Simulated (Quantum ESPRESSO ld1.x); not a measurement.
Species: Fm I. Configuration: [Xe] 4f14 5d10 5f12 6s1 6p6 7s2 6d1 (not the ground configuration). Method: scalar-relativistic Kohn-Sham, LDA (Slater exchange, VWN5 correlation), spin-unpolarised, spherical densities, point nucleus; computed with ld1.x of Quantum ESPRESSO 7.5.

Radial electron density D(r) = 4 pi r^2 rho(r):

```
   r/bohr * D(r) (the largest magnitude, 202, reaches the edge; | marks zero)
 0.001311 |            *
 0.001538 |               *
 0.001805 |                 *
 0.002118 |                    *
 0.002486 |                        *
 0.002894 |                           *
 0.003396 |                              *
 0.003985 |                                 *
 0.004677 |                                    *
 0.005488 |                                      *
  0.00644 |                                       *
 0.007558 |                                        *
 0.008869 |                                       *
  0.01041 |                                     *
  0.01221 |                                   *
  0.01433 |                                  *
  0.01682 |                                   *
  0.01974 |                                     *
  0.02316 |                                          *
  0.02718 |                                               *
   0.0319 |                                                    *
  0.03743 |                                                      *
  0.04393 |                                                    *
  0.05155 |                                               *
   0.0605 |                                           *
  0.07099 |                                           *
  0.08265 |                                               *
  0.09699 |                                                    *
   0.1138 |                                                    *
   0.1336 |                                              *
   0.1567 |                                     *
   0.1839 |                                  *
   0.2158 |                                    *
   0.2533 |                                       *
   0.2973 |                                    *
   0.3488 |                          *
   0.4094 |                 *
   0.4804 |              *
   0.5637 |             *
   0.6615 |             *
   0.7763 |          *
    0.911 |       *
    1.069 |     *
    1.255 |   *
    1.472 |  *
    1.728 | *
    2.028 |*
     2.36 |*
     2.77 *
    3.251 *
    3.815 *
    4.476 *
    5.253 *
    6.165 *
    7.234 *
    8.489 *
    9.963 *
    11.69 *
```

D(r) has 5 maxima, at r = 0.00715, 0.0374, 0.106, 0.255, 0.568 bohr, and minima at 0.0150, 0.0661, 0.184, 0.529 bohr, inside which lie 1.81, 10.72, 30.23, 63.76 electrons.

Run time: the calculation behind this needed 0.81 s of wall time on one thread of Intel Xeon at 2.6 GHz. The host was shared with other jobs.
